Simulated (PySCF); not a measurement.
PySCF input:

```python
from pyscf import gto, scf, dft

mol = gto.M(
    atom='''
    Te    0.02567394   -0.01476549    0.31479981
    F     0.61677838    1.22310707   -0.91040454
    F    -0.76511670   -1.13779537   -0.90843879
    ''',
    basis='def2-tzvpd',
    ecp='def2-tzvp',
    charge=1,
    spin=1,
    verbose=4,
)

mf = dft.UKS(mol, xc='tpssh').density_fit(auxbasis='def2-universal-jkfit')
mf.grids.level = 3
mf.conv_tol = 1e-9
mf.max_cycle = 100
mf.max_memory = 1500
mf.kernel()
if not mf.converged:
    mf = mf.newton()
    mf.kernel(mf.make_rdm1())
for _ in range(2):
    mo, _, stable, _ = mf.stability(return_status=True)
    if stable:
        break
    mf.kernel(mf.make_rdm1(mo, mf.mo_occ))
mf.analyze()
```

Task: Predict the final energy.

Result: -467.37614 Eh (TPSSh/def2-TZVPD).
